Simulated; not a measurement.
The numbers below are computed, except where a source is named.
Task: Coulomb parameter of the 5d shell of neutral rhenium in the model configuration [Xe] 4f14 5d5.5 6s1.5, as a second difference U = [E(n + 0.5) + E(n - 0.5) - 2 E(n)] / (0.5)^2 with all orbitals relaxed. "Bare": the charge of the atom changes with n. "Screened": the 6s shell takes up the change at fixed total charge, which measures U(5d,5d) + U(6s,6s) - 2 U(5d,6s). Code: a radial shooting solver on a logarithmic mesh with Libxc functionals. Model: scalar-relativistic Kohn-Sham, r2SCAN, spin-unpolarised, spherical densities, finite nucleus; meta-GGA in the generalised Kohn-Sham scheme; Fermi nuclear charge, rms radius 5.3698 fm. Estimate both.

Result: U(bare) = 8.247 eV, U(screened by 6s) = 0.556 eV, against the Slater integral F0(5d,5d) = 12.691 eV with frozen orbitals. The step up makes a negative ion, whose loosely bound charge lowers the bare value.

Time and hardware: 5 timed runs behind this needed 0.18 to 0.2 s of wall time each (median 0.19 s), on one thread (processor not recorded).
